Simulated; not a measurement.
The numbers below are computed, except where a source is named.
Task: Numerical settings for the curium ion Cm2+, [Rn] 5f8. Level of theory: scalar-relativistic Kohn-Sham, PBE, spin-polarised, spherical densities, finite nucleus; open shells are filled with parallel spins first (spin-orbit coupling, left out, can overturn this in heavy ions); Fermi nuclear charge, rms radius 5.8153 fm (a radial shooting solver on a logarithmic mesh with Libxc functionals). The defaults (mesh step 0.008 in ln r, mesh end at 40 bohr or more with all orbitals vanishing there, Anderson mixing 0.5 over 9 steps, residual threshold near 1e-9 with the energy settled to 1e-9 hartree or 1e-11 of itself, here a cap of 96 iterations) give E = -31198.867 hartree and 5f at -14.809 eV in 15 iterations. Run on one thread of a shared host, so times are rough (Intel(R) Xeon(R) Platinum 8488C): 0.37 s of CPU time, 0.37 s wall, 15 iterations on 2299 mesh points. One setting is changed at a time: mesh step in ln r 0.05; mesh step in ln r 0.08; mesh step in ln r 0.005; mesh end (bohr) 3; mesh end (bohr) 20; residual threshold 0.1; residual threshold 1e-05; mixing 0.01; linear mixing, mixing 0.5; linear mixing, mixing 1; mixing history 20; iteration cap 8. Which runs fail to converge, and which converge to a wrong energy?

Result: Not converged within the cap: mesh step in ln r 0.08; linear mixing, mixing 1; iteration cap 8. Settings that end as converged yet miss the energy by more than 1 mhartree: mesh end (bohr) 3 (+0.971 hartree).
